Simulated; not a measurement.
The numbers below are computed, except where a source is named.
Og, configuration [Rn] 5f14 6d10 7s2 7p6 (a chosen configuration; the ground configuration is not known).

Level of theory: scalar-relativistic Kohn-Sham, PBE, spin-polarised, spherical densities, finite nucleus; Fermi nuclear charge, rms radius 6.14 fm (estimated from 0.836 A^(1/3) + 0.57 fm) (a radial shooting solver on a logarithmic mesh with Libxc functionals).

Energy parts (hartree):
part                        energy
total                  -54157.1532
kinetic                 75574.4539
electron-nucleus      -147804.6111
Hartree                 18829.2594
exchange-correlation     -756.2554

Orbitals (lengths in bohr, moments of r in powers of bohr; <r^-3> diverges for s and p1/2):
| orbital | occ. | eigenvalue (hartree) | <r^-3> |
|---|---|---|---|
| 1s | 2 | -8183.804 | - |
| 2s | 2 | -1713.506 | - |
| 2p | 6 | -1232.497 | 151000 |
| 3s | 2 | -465.7255 | - |
| 3p | 6 | -338.3948 | 40700 |
| 3d | 10 | -269.7669 | 3268 |
| 4s | 2 | -137.1903 | - |
| 4p | 6 | -96.10248 | 12100 |
| 4d | 10 | -70.06738 | 922.7 |
| 4f | 14 | -47.01771 | 216.4 |
| 5s | 2 | -37.95822 | - |
| 5p | 6 | -24.09003 | 3602 |
| 5d | 10 | -14.39893 | 247.7 |
| 6s | 2 | -8.14826 | - |
| 5f | 14 | -5.69295 | 45.67 |
| 6p | 6 | -4.11511 | 835.8 |
| 6d | 10 | -1.32646 | 41.28 |
| 7s | 2 | -1.02043 | - |
| 7p | 6 | -0.26144 | 93.26 |

The highest occupied level is 7p at -7.114 eV. The electron density at the nucleus is 7.185e+07 e/bohr^3 (large components only). Summed over all electrons, <r^2> = 97.62 bohr^2, which gives a Langevin (diamagnetic) susceptibility term of -77.3 x 10^-6 cm^3/mol. The density falls to 0.001 e/bohr^3 at r = 4.78 bohr.

The calculation behind this took 0.35 s of wall time on one thread (processor not recorded).
